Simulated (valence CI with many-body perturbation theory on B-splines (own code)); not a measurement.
# E1 line list for Ds XXX

Level of theory: valence CI with perturbative core correlation (CI+MBPT): three valence electrons over a frozen Dirac-Fock core [Xe] 4f14 5d10, a basis of 8 s, 8 p, 9 d, 9 f, 6 g, 3 h, 2 i functions for each j, with the one-electron correlation potential Σ1 (screened to all orders), the two-electron term Σ2, the three-electron term Σ3, Breit, model QED; selected single and double excitations, second order for the rest, scaled by the run's own slope (own B-spline code, finite nucleus).

No measured spectrum was set against this ion. As an estimate, large intervals hold to a few tenths of a per cent, small ones and those within an open d or f shell to about a per cent. Core correlation moves these levels by up to 11000 cm⁻¹, and in measured spectra 5 to 20 % of such shifts remained as error; rates that hang on mixing are uncertain with them. The start configuration was taken from a lighter ion of the sequence.

Lines 151 to 194 of 194 in falling wavelength, among levels below 226890 cm⁻¹, chosen from the strongest by gf and those to the six lowest levels. Wavelengths and rates use the calculated energies. Electric multipoles are in the length gauge, E1 and E2 with the static RPA response of the core. Weak lines are less certain than strong ones. Lines between different terms over intervals too small for the method are left out, as are lines whose strength nearly cancels. The highest levels of a list are the least certain.

Levels are named by their leading jj configuration (3d3/2^4 stands for four electrons in 3d with j = 3/2), which in mixed levels can hold well under half, so a name can repeat and another be missing. Letters in brackets count levels of one name in rising energy.

| λ vac (Å) | Upper | Lower | A (s⁻¹) | S (a.u.) with core polarisation | S without |
| --- | --- | --- | --- | --- | --- |
| 920.2 | (5f5/2 5f7/2 6s) J=5/2 [a] | (5f5/2^3) J=5/2 | 4.11e+03 | 9.47e-06 | 1.50e-05 |
| 911.4 | (5f5/2 5f7/2^2) J=9/2 [c] | (5f5/2^2 6s) J=7/2 | 4.06e+03 | 1.52e-05 | 2.29e-05 |
| 908.7 | (5f5/2^2 6s) J=1/2 | (5f5/2^3) J=3/2 | 2.18e+04 | 1.62e-05 | 2.22e-05 |
| 908.6 | (5f5/2 5f7/2 6s) J=13/2 | (5f5/2^2 5f7/2) J=11/2 [a] | 4.97e+03 | 2.58e-05 | 3.95e-05 |
| 903.0 | (5f7/2^2 6s) J=11/2 | (5f5/2^2 5f7/2) J=9/2 [b] | 2.15e+04 | 9.36e-05 | 1.45e-04 |
| 892.6 | (5f5/2 5f7/2 6s) J=1/2 | (5f5/2^2 5f7/2) J=3/2 [a] | 1.56e+05 | 1.10e-04 | 1.67e-04 |
| 889.5 | (5f5/2 5f7/2 6s) J=7/2 [b] | (5f5/2^3) J=5/2 | 1.51e+04 | 4.18e-05 | 6.40e-05 |
| 851.6 | (5f7/2^2 6s) J=13/2 | (5f5/2^2 5f7/2) J=15/2 | 1.30e+04 | 5.55e-05 | 8.14e-05 |
| 849.1 | (5f5/2 5f7/2^2) J=7/2 [c] | (5f5/2^2 6s) J=7/2 | 3.49e+04 | 8.44e-05 | 1.28e-04 |
| 847.5 | (5f7/2^2 6s) J=9/2 | (5f5/2^2 5f7/2) J=7/2 [b] | 6.32e+03 | 1.90e-05 | 2.92e-05 |
| 844.1 | (5f5/2 5f7/2 6s) J=11/2 [b] | (5f5/2^2 5f7/2) J=11/2 [a] | 8.40e+03 | 2.99e-05 | 4.58e-05 |
| 830.6 | (5f7/2^2 6s) J=7/2 | (5f5/2^2 5f7/2) J=5/2 [b] | 1.75e+04 | 3.97e-05 | 6.05e-05 |
| 823.0 | (5f7/2^3) J=5/2 | (5f5/2^2 6s) J=5/2 | 1.44e+04 | 2.38e-05 | 3.51e-05 |
| 799.7 | (5f5/2 5f7/2 6s) J=5/2 [a] | (5f5/2^3) J=3/2 | 7.25e+04 | 1.10e-04 | 1.67e-04 |
| 788.3 | (5f5/2 5f7/2 6s) J=5/2 [b] | (5f5/2^3) J=5/2 | 1.66e+04 | 2.41e-05 | 3.49e-05 |
| 788.3 | (5f5/2 5f7/2 6s) J=3/2 [a] | (5f5/2^3) J=5/2 | 9.90e+04 | 9.57e-05 | 1.43e-04 |
| 779.6 | (5f7/2^2 6s) J=9/2 | (5f5/2^2 5f7/2) J=7/2 [a] | 1.55e+04 | 3.63e-05 | 5.33e-05 |
| 770.0 | (5f7/2^3) J=9/2 | (5f5/2^2 6s) J=7/2 | 1.20e+03 | 2.71e-06 | 4.13e-06 |
| 765.3 | (5f7/2^2 6s) J=13/2 | (5f5/2^2 5f7/2) J=13/2 | 8.02e+04 | 2.48e-04 | 3.69e-04 |
| 734.9 | (5f5/2 5f7/2 6s) J=11/2 [a] | (5f5/2^3) J=9/2 | 3.57e+03 | 8.40e-06 | 1.24e-05 |
| 723.7 | (5f5/2 5f7/2 6s) J=3/2 [b] | (5f5/2^3) J=5/2 | 1.53e+05 | 1.14e-04 | 1.70e-04 |
| 719.3 | (5f5/2 5f7/2 6s) J=9/2 [a] | (5f5/2^3) J=9/2 | 1.54e+03 | 2.84e-06 | 4.40e-06 |
| 718.9 | (5f7/2^2 6s) J=9/2 | (5f5/2^2 5f7/2) J=9/2 [a] | 5.34e+04 | 9.78e-05 | 1.46e-04 |
| 718.9 | (5f7/2^2 6s) J=7/2 | (5f5/2^2 5f7/2) J=7/2 [a] | 6.12e+04 | 8.97e-05 | 1.34e-04 |
| 707.8 | (5f7/2^2 6s) J=11/2 | (5f5/2^2 5f7/2) J=13/2 | 2.30e+05 | 4.84e-04 | 7.16e-04 |
| 707.0 | (5f7/2^2 6s) J=7/2 | (5f5/2^2 5f7/2) J=5/2 [a] | 1.07e+04 | 1.49e-05 | 2.34e-05 |
| 706.9 | (5f5/2 5f7/2 6s) J=7/2 [a] | (5f5/2^3) J=9/2 | 4.67e+04 | 6.51e-05 | 9.69e-05 |
| 698.2 | (5f5/2 5f7/2 6s) J=5/2 [b] | (5f5/2^3) J=3/2 | 1.63e+03 | 1.65e-06 | 2.10e-06 |
| 698.2 | (5f5/2 5f7/2 6s) J=3/2 [a] | (5f5/2^3) J=3/2 | 7.81e+03 | 5.25e-06 | 8.32e-06 |
| 692.5 | (5f7/2^3) J=5/2 | (5f5/2^2 6s) J=7/2 | 3.69e+03 | 3.63e-06 | 5.18e-06 |
| 669.8 | (5f5/2 5f7/2 6s) J=9/2 [b] | (5f5/2^3) J=9/2 | 1.68e+05 | 2.50e-04 | 3.74e-04 |
| 667.2 | (5f7/2^2 6s) J=11/2 | (5f5/2^2 5f7/2) J=9/2 [a] | 1.69e+03 | 2.98e-06 | 4.93e-06 |
| 667.0 | (5f7/2^2 6s) J=7/2 | (5f5/2^2 5f7/2) J=9/2 [a] | 2.12e+05 | 2.49e-04 | 3.69e-04 |
| 651.4 | (5f7/2^2 6s) J=9/2 | (5f5/2^2 5f7/2) J=11/2 [a] | 5.46e+03 | 7.44e-06 | 1.08e-05 |
| 650.7 | (5f7/2^2 6s) J=13/2 | (5f5/2^2 5f7/2) J=11/2 [a] | 9.84e+01 | 1.87e-07 | 2.02e-07 |
| 649.1 | (5f5/2 5f7/2 6s) J=7/2 [b] | (5f5/2^3) J=9/2 | 2.40e+05 | 2.59e-04 | 3.83e-04 |
| 647.0 | (5f5/2 5f7/2 6s) J=3/2 [b] | (5f5/2^3) J=3/2 | 3.23e+05 | 1.72e-04 | 2.60e-04 |
| 609.9 | (5f5/2 5f7/2 6s) J=1/2 | (5f5/2^3) J=3/2 | 2.95e+05 | 6.60e-05 | 9.53e-05 |
| 608.7 | (5f7/2^2 6s) J=11/2 | (5f5/2^2 5f7/2) J=11/2 [a] | 5.16e+04 | 6.89e-05 | 1.03e-04 |
| 580.4 | (5f5/2 5f7/2 6s) J=11/2 [b] | (5f5/2^3) J=9/2 | 2.07e+04 | 2.39e-05 | 3.82e-05 |
| 566.5 | (5f7/2^2 6s) J=7/2 | (5f5/2^3) J=5/2 | 7.19e+02 | 5.16e-07 | 7.94e-07 |
| 482.3 | (5f7/2^2 6s) J=9/2 | (5f5/2^3) J=9/2 | 1.02e+04 | 5.63e-06 | 8.41e-06 |
| 458.5 | (5f7/2^2 6s) J=11/2 | (5f5/2^3) J=9/2 | 1.16e+03 | 6.61e-07 | 1.06e-06 |
| 458.4 | (5f7/2^2 6s) J=7/2 | (5f5/2^3) J=9/2 | 3.64e+02 | 1.38e-07 | 2.12e-07 |

Cost: the run behind this needed 3.1 min of wall time on one thread of Intel Xeon at 2.3 GHz. The host was shared with other jobs.
